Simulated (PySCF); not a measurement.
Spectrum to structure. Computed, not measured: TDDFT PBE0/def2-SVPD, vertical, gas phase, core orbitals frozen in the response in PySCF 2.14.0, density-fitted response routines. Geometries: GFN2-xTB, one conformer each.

| state | E (eV) | f |
| --- | --- | --- |
| S1 | 4.54 | 0.0000 |
| S2 | 5.52 | 0.0015 |
| S3 | 6.65 | 0.040 |
| S4 | 7.06 | 0.013 |
| S5 | 7.17 | 0.0078 |
| S6 | 7.21 | 0.0022 |

**Question.** Which candidate is it? All have the formula C5H8O2.
A. `C=COCC(C)=O`
B. `CCC(=C=O)OC`
C. `C1OCC12COC2`
D. `C=CCOC(C)=O`
E. `OCC=C=CCO`

**Answer.** A. Its S1 lies at 4.54 eV; the nearest of the others has S1 at 5.63 eV. S1 is HOMO-1→LUMO (99%). S1 has the pattern of n→π* at C=O. At the same level the other candidates give, for their lowest levels:
- `C1OCC12COC2`: 6.64 eV (f 0.001 summed over 2 states); 6.95 eV (f 0.073 summed over 2 states); 7.67 eV (f 0.000); 7.77 eV (f 0.000); 7.79 eV (f 0.000) [of 8 roots; the last level is left out, as the window may have cut its degenerate partner]; T1 6.35 eV; HOMO -7.52, LUMO 0.54 eV
- `CCC(=C=O)OC`: 2.40 eV (f 0.000); 5.31 eV (f 0.011); 6.05 eV (f 0.011); 6.27 eV (f 0.010); 6.32 eV (f 0.002); T1 1.91 eV; HOMO -5.95, LUMO -1.47 eV
- `OCC=C=CCO`: 5.63 eV (f 0.000); 6.22 eV (f 0.001); 6.61 eV (f 0.009); 6.75 eV (f 0.041); 6.89 eV (f 0.030); T1 4.53 eV; HOMO -7.50, LUMO -0.17 eV
- `C=CCOC(C)=O`: 5.94 eV (f 0.001); 6.83 eV (f 0.038); 7.22 eV (f 0.010); 7.36 eV (f 0.025); 7.52 eV (f 0.087); T1 4.42 eV; HOMO -7.77, LUMO -0.07 eV

The values belong to the conformer `[CH2:1]=[CH:2][O:3][CH2:4][C:5]([CH3:6])=[O:7]`: C1–C2–O3–C4 0°, C2–O3–C4–C5 179°, O3–C4–C5–C6 -1°.
Triplets come from the Tamm–Dancoff approximation.

Cost: 5 timed runs behind this (TDDFT PBE0/def2-SVPD; inputs of 15 atoms) took 24 to 70 s of wall time each (median 34 s), on one thread of Arm Neoverse V1 or Arm Neoverse V2 (where recorded). Some hosts were shared, so the times are rough.
